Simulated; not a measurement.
Nudged elastic band run: CH$_{5}$ClZn

Input file:

```yaml
crystal:
  periodic: [false, false, false]
  atoms:
    - { symbol: Zn, position_ang: [0.132647, 0.617605, -0.498481] }
    - { symbol: H, position_ang: [-0.658983, 1.778449, -1.200348] }
    - { symbol: C, position_ang: [1.217459, -0.771803, 0.310755] }
    - { symbol: H, position_ang: [-2.205035, 1.205542, -0.41843] }
    - { symbol: Cl, position_ang: [-2.793391, 0.345796, 0.369881] }
    - { symbol: H, position_ang: [2.035629, -0.347413, 0.914755] }
    - { symbol: H, position_ang: [1.670257, -1.426969, -0.450899] }
    - { symbol: H, position_ang: [0.601418, -1.401207, 0.972667] }
basis:
  gaussian: { orbitals: def2-SVP }
hamiltonian:
  xc: pbe0
  dispersion: d4
neb:
  order_check: false
  images: 7
  f_tol: 0.05
  max_iterations: 60
  final_atoms:
    - { symbol: Zn, position_ang: [-0.74292128, -0.42310646, 0.47583326] }
    - { symbol: H, position_ang: [-0.76140089, 2.21409442, -1.48159064] }
    - { symbol: C, position_ang: [1.13282772, -0.86685369, 0.40023183] }
    - { symbol: H, position_ang: [-1.35266798, 1.8949956, -1.12016112] }
    - { symbol: Cl, position_ang: [-2.81172096, 0.04745334, 0.5730568] }
    - { symbol: H, position_ang: [1.74778967, -0.00870168, 0.71207033] }
    - { symbol: H, position_ang: [1.4257682, -1.14400975, -0.62408289] }
    - { symbol: H, position_ang: [1.36232651, -1.71387179, 1.06454242] }
  initial_path:
    images:
      - { positions_ang: [[0.132647, 0.617605, -0.498481], [-0.658983, 1.778449, -1.200348], [1.217459, -0.771803, 0.310755], [-2.205035, 1.205542, -0.41843], [-2.793391, 0.345796, 0.369881], [2.035629, -0.347413, 0.914755], [1.670257, -1.426969, -0.450899], [0.601418, -1.401207, 0.972667]] }
      - { positions_ang: [[0.02592563, 0.52487054, -0.40156256], [-0.74969255, 1.79102531, -1.18341959], [1.23793309, -0.79807793, 0.32652513], [-2.12403562, 1.29259347, -0.50180067], [-2.81395218, 0.38285007, 0.33717206], [2.04469015, -0.32400103, 0.88761573], [1.6756103, -1.4094432, -0.46671466], [0.70352218, -1.45981722, 1.00208456]] }
      - { positions_ang: [[-0.08079573, 0.43213608, -0.30464412], [-0.84040209, 1.80360163, -1.16649118], [1.25840718, -0.82435286, 0.34229526], [-2.04303624, 1.37964494, -0.58517135], [-2.83451336, 0.41990413, 0.30446312], [2.0537513, -0.30058906, 0.86047647], [1.6809636, -1.39191741, -0.48253032], [0.80562636, -1.51842744, 1.03150212]] }
      - { positions_ang: [[-0.1875171, 0.33940161, -0.20772568], [-0.93111164, 1.81617794, -1.14956277], [1.27888127, -0.85062779, 0.3580654], [-1.96203687, 1.4666964, -0.66854202], [-2.85507453, 0.4569582, 0.27175418], [2.06281244, -0.2771771, 0.8333372], [1.68631689, -1.37439161, -0.49834599], [0.90773054, -1.57703766, 1.06091969]] }
      - { positions_ang: [[-0.29423847, 0.24666715, -0.11080725], [-1.02182119, 1.82875425, -1.13263435], [1.29935536, -0.87690272, 0.37383553], [-1.88103749, 1.55374787, -0.7519127], [-2.87563571, 0.49401226, 0.23904524], [2.07187359, -0.25376513, 0.80619793], [1.69167019, -1.35686581, -0.51416165], [1.00983472, -1.63564788, 1.09033725]] }
      - { positions_ang: [[-0.40640917, 0.07922375, 0.03585288], [-0.95671611, 1.9250893, -1.21987343], [1.25772345, -0.87439046, 0.3804346], [-1.74894511, 1.6390598, -0.8439748], [-2.85965703, 0.38237253, 0.32254813], [1.99085261, -0.19249927, 0.78266603], [1.62519469, -1.3036518, -0.54164196], [1.09795766, -1.65520385, 1.08388854]] }
      - { positions_ang: [[-0.51857987, -0.08821965, 0.18251301], [-0.89161104, 2.02142434, -1.3071125], [1.21609154, -0.8718782, 0.38703368], [-1.61685273, 1.72437174, -0.93603691], [-2.84367834, 0.2707328, 0.40605102], [1.90983163, -0.13123341, 0.75913413], [1.5587192, -1.25043778, -0.56912227], [1.18608061, -1.67475983, 1.07743983]] }
      - { positions_ang: [[-0.63075058, -0.25566306, 0.32917313], [-0.82650596, 2.11775938, -1.39435157], [1.17445963, -0.86936595, 0.39363275], [-1.48476035, 1.80968367, -1.02809901], [-2.82769965, 0.15909307, 0.48955391], [1.82881065, -0.06996754, 0.73560223], [1.4922437, -1.19722377, -0.59660258], [1.27420356, -1.69431581, 1.07099113]] }
      - { positions_ang: [[-0.74292128, -0.42310646, 0.47583326], [-0.76140089, 2.21409442, -1.48159064], [1.13282772, -0.86685369, 0.40023183], [-1.35266798, 1.8949956, -1.12016112], [-2.81172096, 0.04745334, 0.5730568], [1.74778967, -0.00870168, 0.71207033], [1.4257682, -1.14400975, -0.62408289], [1.36232651, -1.71387179, 1.06454242]] }
```

Launched with:

```bash
$ dft run input.yaml --threads 2 --pin off --max-ram 3072MiB --backend cpu --events-out ev --progress --plain --runs-dir out
```

Output, in part (warnings, iteration lines, the closing report on the highest movable image, with atoms numbered from 0):

```
NEB end point (image 0): max|allowed force component| = 5.258e-3 eV/Å (the criterion of neb.relax_end_points is 1.000e-2)
NEB end point (image 8): max|allowed force component| = 2.186e-3 eV/Å (the criterion of neb.relax_end_points is 1.000e-2)
NEB iter   1: max|band force component| = 2.020e0 eV/Å  barrier→ = 0.5353 eV  barrier← = 1.7009 eV  Δτ_max = 0.2000 Å  (231 SCF iters)
NEB iter   2: max|band force component| = 9.471e-1 eV/Å  barrier→ = 0.1862 eV  barrier← = 1.3518 eV  Δτ_max = 0.2000 Å  (200 SCF iters)
NEB iter   3: max|band force component| = 1.542e0 eV/Å  barrier→ = 0.1790 eV  barrier← = 1.3447 eV  Δτ_max = 0.0996 Å  (200 SCF iters)
NEB iter   4: max|band force component| = 5.305e-1 eV/Å  barrier→ = 0.1610 eV  barrier← = 1.3267 eV  Δτ_max = 0.0377 Å  (200 SCF iters)
NEB iter   5: max|band force component| = 1.920e-1 eV/Å  barrier→ = 0.1618 eV  barrier← = 1.3274 eV  CI = image 2  Δτ_max = 0.0811 Å  (195 SCF iters)
NEB iter   6: max|band force component| = 2.048e-1 eV/Å  barrier→ = 0.1762 eV  barrier← = 1.3418 eV  CI = image 2  Δτ_max = 0.0402 Å  (191 SCF iters)
NEB iter   7: max|band force component| = 7.434e-2 eV/Å  barrier→ = 0.1720 eV  barrier← = 1.3377 eV  CI = image 2  Δτ_max = 0.0242 Å  (180 SCF iters)
NEB iter   8: max|band force component| = 2.205e-2 eV/Å  barrier→ = 0.1713 eV  barrier← = 1.3369 eV  CI = image 2  Δτ_max = 0.0000 Å  (356 SCF iters)
Total energy: -62036.54433505 eV, -2279.8009544330 hartree
Atom 0 at    -0.186336     0.434090    -0.283425 Å, force     0.011419    -0.014441     0.009170 eV/Å
Atom 1 at    -0.886350     1.724380    -1.093943 Å, force    -0.003245     0.005771    -0.003935 eV/Å
Atom 2 at     1.187602    -0.788691     0.331300 Å, force    -0.012120     0.022053    -0.014684 eV/Å
Atom 3 at    -1.820426     1.315769    -0.586801 Å, force    -0.002431     0.000110     0.000452 eV/Å
Atom 4 at    -2.675781     0.415434     0.269840 Å, force     0.004753    -0.000347    -0.001029 eV/Å
Atom 5 at     2.000406    -0.244260     0.835867 Å, force     0.003294    -0.001461     0.002433 eV/Å
Atom 6 at     1.622538    -1.344758    -0.513383 Å, force     0.002131    -0.003402    -0.000210 eV/Å
Atom 7 at     0.758349    -1.511965     1.040446 Å, force    -0.003800    -0.008284     0.007803 eV/Å
Dipole moment:     0.368717     0.079246    -0.139504 e Å
```

It converged. A vibrational analysis at the climbing image gives 2 clearly imaginary modes (621i, 41i cm⁻¹): a point of higher order, so a lower path passes nearby. The orbitals stay closed-shell, which can raise the energy where a bond breaks towards radicals; this wasn't checked here.

Final band (atoms are numbered from 1 in the order of the input):

| image | path coordinate (Å) | energy (eV) | Zn1–H2 (Å) | H4–Cl5 (Å) | Zn1–Cl5 (Å) |
| --- | --- | --- | --- | --- | --- |
| 0 | 0.00 | 0.000 | 1.57 | 1.31 | 3.06 |
| 1 | 0.38 | 0.046 | 1.59 | 1.34 | 2.84 |
| 2 | 0.76 | 0.171 | 1.68 | 1.51 | 2.55 |
| 3 | 1.10 | -0.128 | 1.83 | 1.81 | 2.37 |
| 4 | 1.45 | -0.619 | 2.06 | 2.10 | 2.22 |
| 5 | 1.80 | -0.912 | 2.33 | 2.35 | 2.16 |
| 6 | 2.14 | -1.066 | 2.61 | 2.54 | 2.14 |
| 7 | 2.49 | -1.144 | 2.92 | 2.70 | 2.13 |
| 8 | 2.83 | -1.166 | 3.28 | 2.90 | 2.12 |

The run took 2.1 min on 2 threads of Arm Neoverse V1, on a shared host, peak memory 0.18 GiB.
